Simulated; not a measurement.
Question: These are the eigenvalues of the occupied orbitals of an atom or ion with whole-number occupations (eV). Method: scalar-relativistic Kohn-Sham, PBE, spin-polarised, spherical densities, finite nucleus; Fermi nuclear charge, rms radius of each element as measured or else 0.836 A^(1/3) + 0.57 fm; computed with a radial shooting solver on a logarithmic mesh with Libxc functionals.

| orbital | eigenvalue |
|---|---|
| 1s up | -133066.4 |
| 1s down | -133050.5 |
| 2s up | -31112.83 |
| 2s down | -31101.40 |
| 2p up | -26909.13 |
| 2p down | -26893.09 |
| 3s up | -12480.99 |
| 3s down | -12430.20 |
| 3p up | -11273.46 |

Which element is it, and in what charge state? The configuration may be excited. Open shells, if any, are filled with parallel spins first.

Answer: Z = 95, americium, charge +80: Am80+ in [Ne] 3s2 3p3. The list shows which subshells hold electrons but not how many an open one holds; the 1s level, -4890.1 hartree, gives Z - s = 98.9 by -(Z - s)^2/2, which with screening and relativity narrows Z to a few neighbours, and the depths of the outer levels then fix element, charge and occupations together.

The run behind this took 0.1 s of wall time on one thread (processor not recorded).
